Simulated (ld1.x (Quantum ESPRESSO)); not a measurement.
**Building the ultrasoft potential for Ga (Z = 31) (LDA (PZ), scalar-relativistic).**

Ga, ultrasoft, made with ld1.x (Quantum ESPRESSO) 7.5 (LDA (PZ), scalar-relativistic). Core [Ar] 3d10, reference 4s2 4p0 (charge +1). Waves: 4s (bound): rcut 1.75, rcutus 1.95 bohr; 4s channel at 1.6 Ry: rcut 1.75, rcutus 1.95 bohr; 4p (bound, empty): rcut 1.45, rcutus 1.55 bohr; 4p channel at -0.4 Ry: rcut 1.45, rcutus 1.55 bohr. Local part: all-electron potential smoothed inside 1.80 bohr (lloc = -1). Core correction: Bessel-smoothed model core inside 1.35 bohr. Augmentation charge: PSQ, radius 1.55 bohr.

All-electron outer shells of the reference configuration (LDA (PZ), scalar-relativistic, ld1.x):

| shell | level (eV) | outermost node (bohr) | outermost maximum (bohr) |
| --- | --- | --- | --- |
| 4s | -16.66 | 0.81 | 1.85 |
| 4p | -9.30 | 0.87 | 2.29 |

**Question.** Does this generation succeed?

**Answer.** No. ld1.x (Quantum ESPRESSO) 7.5 stopped with "find_q: problem finding q": no Bessel wave vectors were found that match the logarithmic derivative at the chosen radius.

Run time: the run behind this lasted 0.1 s of wall time on one thread (processor not recorded).
